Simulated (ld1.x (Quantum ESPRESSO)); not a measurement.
**Logarithmic derivatives: At, TM**

astatine, norm-conserving Troullier–Martins (Kleinman–Bylander form), made with ld1.x (Quantum ESPRESSO) 7.5 (LDA (PZ), scalar-relativistic). Core [Xe] 4f14, reference 5d10 6s2 6p4.5 (charge +0.5). Waves: 6s (bound): rc 1.65 bohr; 5d (bound): rc 1.00 bohr; 6p (bound): rc 2.15 bohr. Local part: the p channel. Core correction: none.

The phase is arctan(r·u′/u) with u = r·R(r), unwrapped; energies in Ry, scanned from -5 to 5 Ry. A pole is an energy at which the radial function vanishes at the test radius. The pseudo phase is shifted by a multiple of π to meet the all-electron one at the reference energy, and phase errors are pseudo minus all-electron; the curves can meet again beyond the range given. Levels narrower than the energy grid can be missing from the lists of poles.

**Question.** For each channel, where are the poles, and over which energies does the pseudopotential scatter like the atom?

**Answer.**

| channel | radius (bohr) | reference energy (Ry) | poles, all-electron | poles, pseudo | unbroken range about the reference energy with phases within 0.05 rad | phase error 1 Ry above the reference energy (rad) |
| --- | --- | --- | --- | --- | --- | --- |
| s | 2.34 | -1.75 | -0.23 | -0.27 | below 2.0 | -0.003 |
| p | 2.34 | -0.78 | 1.97 | 1.81 | below 3.7 | -0.005 |
| d | 2.34 | -3.24 | -3.10 | -3.10 | below -0.5 | +0.010 |

Phases in the d channel:

```
E (Ry)  all-electron  pseudo
 -5.00         1.349   1.352
 -4.48         1.323   1.327
 -3.96         1.267   1.273
 -3.44         0.768   0.788
 -2.92        -1.674  -1.670
 -2.40        -1.769  -1.761
 -1.88        -1.819  -1.805
 -1.36        -1.867  -1.845
 -0.84        -1.926  -1.891
 -0.32        -2.012  -1.950
  0.20        -2.158  -2.036
  0.72        -2.451  -2.174
  1.24        -3.090  -2.426
  1.76        -3.856  -2.917
  2.28        -4.250  -3.596
  2.80        -4.434  -4.060
  3.32        -4.536  -4.297
  3.84        -4.602  -4.428
  4.36        -4.649  -4.510
  4.88        -4.685  -4.565
```

Time and hardware: the calculation behind this took 2.5 s of wall time on one thread (processor not recorded).
